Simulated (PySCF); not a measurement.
## NMR data sheet: C₆H₆F₂

```
Formula                               : C6H6F2
SMILES                                : FC1=C(F)CCC=C1
Point group of the computed structure : C1
Degrees of unsaturation               : 3
Carbon signals                        : 6
Proton signals                        : 4
```

Bonds (- single, = double, # triple, : aromatic): F1-C2 1.349 Å, C2=C3 1.334 Å, C3-F4 1.347 Å, C3-C5 1.498 Å, C5-C6 1.530 Å, C6-C7 1.500 Å, C7=C8 1.331 Å, C8-C2 1.450 Å. C5 carries H9, H10; C6 carries H11, H12; C7 carries H13; C8 carries H14.

All values are calculated (PySCF 2.14): spin–spin couplings from B3LYP/pcJ-1 (spin–dipole term only in couplings to heteroatoms), geometry: GFN2-xTB, shielding tensors at PBE0/pcSseg-1 (GIAO). A single conformation, non-relativistic Hamiltonian, fast rotation and ring inversion assumed for equivalent nuclei, no solvent model.

δ = σ(ref) − σ, references computed at the same level: TMS for $^{1}$H (31.72 ppm) and $^{13}$C (186.93 ppm); CFCl3 for $^{19}$F (170.95 ppm).

```tsv
carbon	δC, type	δH (multiplicity, J in Hz)	HMBC from (abs. J ≥ 3 Hz)	span of the C tensor (ppm)
C2	149.7, C	–	H14, H13, H9/H10	110
C3	153.3, C	–	H14, H9/H10, H11/H12	113
C5	28.5, CH2	2.62 (m)	H13, H11/H12	29
C6	27.7, CH2	2.39 (m)	H14, H13, H9/H10	23
C7	130.5, CH	5.76 (m)	H9/H10, H11/H12	205
C8	129.5, CH	6.19 (m)	H11/H12	197
```

Other nuclei:
| atoms | nucleus | environment | δ (ppm) | σ (ppm) |
| --- | --- | --- | --- | --- |
| F4 | $^{19}$F | vinylic fluorine | -137.7 | 308.6 |
| F1 | $^{19}$F | vinylic fluorine | -159.1 | 330.0 |

Selected couplings (Hz, signed; the shortest-range and largest first, 30 at most; isotopes $^{13}$C, $^{19}$F, $^{1}$H): $^{1}J$(C3,F4) -341.5, $^{1}J$(F1,C2) -312.0, $^{1}J$(C8,H14) 171.8, $^{1}J$(C7,H13) 169.3, $^{1}J$(C5,H9) 137.0, $^{1}J$(C6,H11) 135.2, $^{1}J$(C2,C3) 107.0, $^{1}J$(C7,C8) 77.0, $^{1}J$(C2,C8) 69.0, $^{1}J$(C3,C5) 53.3, $^{1}J$(C6,C7) 41.9, $^{1}J$(C5,C6) 35.2, $^{2}J$(F1,C8) 30.5, $^{2}J$(F4,C5) 19.8, $^{2}J$(F1,C3) 12.2, $^{2}J$(C2,F4) 11.2, $^{2}J$(C3,C8) 8.4, $^{2}J$(C2,C5) 8.1, $^{2}J$(C5,C7) -3.1, $^{2}J$(C3,C6) -2.3, $^{2}J$(C6,C8) -1.2, $^{3}J$(H9,H12) 12.7, $^{3}J$(H13,H14) 11.7, $^{3}J$(F1,F4) 10.8, $^{3}J$(H9,H11) 10.7, $^{3}J$(F1,H14) 10.4, $^{3}J$(C2,C6) 6.0, $^{3}J$(C3,C7) 6.0, $^{3}J$(F4,C8) -5.9, $^{3}J$(H11,H13) 5.5.

1. Carbon types of the structure: 2 × C, 2 × CH, 2 × CH2, which accounts for all hydrogens.
2. δC 153.3, 149.7: fully substituted alkene carbon; an sp2 carbon of a C=C bond.
3. δC 130.5, 129.5: alkene CH; an sp2 carbon of a C=C bond.
4. δC 28.5, 27.7: allylic sp3 CH2; aliphatic region, no heteroatom directly attached.
5. δH 6.19, 5.76: hydrogen on an alkene CH; olefinic region.
6. δH 2.62, 2.39: hydrogen on an allylic sp3 CH2; allylic position.

C–F couplings over four or more bonds (about 3 Hz to the para carbon of a fluoroarene) are left out. Common functionals overestimate the size of one-bond C–F couplings by tens of Hz; these are unscaled. Splittings below 1 Hz are ignored in the labels, and close J values are merged. Couplings among chemically equivalent protons are left out too, so labels in AA′BB′ or AA′XX′ sets are apparent multiplicities. Unscaled 3J(H,H) at this level run about 10 % above measured values. Shifts are as computed. Against solution values, carbons near 30 ppm lie about +3 ppm off and those near 130 ppm about +5 ppm. Of 1309 compounds with measured shifts, 239 miss one by over three times the rms of a fit or turn the order of signals round; such compounds aren't used in these exercises. Unscaled 19F shifts against computed CFCl3 carry errors that often reach 10 to 50 ppm.

Wall time of the runs with 14 atoms in the input: PBE0/pcSseg-1 NMR shielding, 35 s; B3LYP/pcJ-1 indirect spin-spin coupling, 2.2 min. They ran on one thread of Arm Neoverse N1. Each time covers all that its run computed. The hosts were shared with other jobs, which can slow a run.
